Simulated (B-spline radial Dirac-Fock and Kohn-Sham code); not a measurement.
Radiative decay of the M4 hole in Lr

System: neutral lawrencium, configuration 1s2 2s2 2p6 3s2 3p6 3d10 4s2 4p6 4d10 4f14 5s2 5p6 5d10 5f14 6s2 6p6 7s2 7p1.

Input of the calculation (task.json; shells as n, l, electrons):

```json
{"items": [{
  "Z": 103,
  "q": 0,
  "cfg": [[1, 0, 2], [2, 0, 2], [2, 1, 6], [3, 0, 2], [3, 1, 6], [3, 2, 10], [4, 0, 2], [4, 1, 6], [4, 2, 10], [4, 3, 14], [5, 0, 2], [5, 1, 6], [5, 2, 10], [5, 3, 14], [6, 0, 2], [6, 1, 6], [7, 0, 2], [7, 1, 1]],
  "A": 266,
  "rrms": 5.9465,
  "do": ["binding", "quiet", "decay"],
  "holes": ["K", "L1", "L2", "L3", "M1", "M2", "M3", "M4", "M5", "N1", "N2", "N3", "N4", "N5", "N6", "N7"]
}]}
```

Run with: `python xray_run.py task.json out`

The computed values come from a radial atomic solver: a relativistic independent-particle model: LDA orbitals of the hole state, radiative multipoles to third order, Auger rates from the Coulomb interaction with a continuum orbital, Dirac-Fock energies.

```
       line  multipole  energy (eV)  width (meV)  share (%)
Mζ2 (M4-N2)         E1       3205.6         15.3       3.92
      M4-N3         E1       3652.3         1.12      0.288
 Mβ (M4-N6)         E1       4498.2          328       84.1
      M4-O2         E1       4749.1         3.83      0.982
      M4-O3         E1       4865.4        0.284     0.0728
      M4-P2         E1       5133.4        0.658      0.169
      M4-O6         E1       5166.1         40.4       10.4
```

The listed lines hold 99.9 % of the radiative rate. The radiative width is 0.390 eV in the length form and 0.393 eV in the velocity form; the two differ because the transition energies are not eigenvalue differences of the potential that gave the orbitals.
